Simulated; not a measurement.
Correlation energies from several functionals, in hartree. Species: Rg [Rn] 5f14 6d10 7s1; Cd2+ [Kr] 4d10. Method: non-relativistic Kohn-Sham, exchange-only PBE, spin-polarised, spherical densities, point nucleus; computed with a radial shooting solver on a logarithmic mesh with Libxc functionals. Every spin shell is full or empty, so the densities are truly spherical. Functionals are evaluated on that one density, not self-consistently.

functional	Rg	Cd2+
PW92	-12.083	-4.4705
VWN5	-12.129	-4.4903
Chachiyo	-11.964	-4.4116
PBEsol	-8.1586	-2.8137
LYP	-6.1957	-2.3664
PW91	-7.8445	-2.6896
AM05	-11.465	-4.1645
OP (B88)	-6.1151	-2.3080
revTPSS	-7.3891	-2.5189
SCAN	-7.3986	-2.4740
r2SCAN	-7.3972	-2.4872
B95	-9.1850	-3.0305
Tao-Mo	-7.2171	-2.4038

Time and hardware: of two timed runs behind this, the shorter took 0.17 s of wall time and the longer 0.31 s, on one thread (processor not recorded).
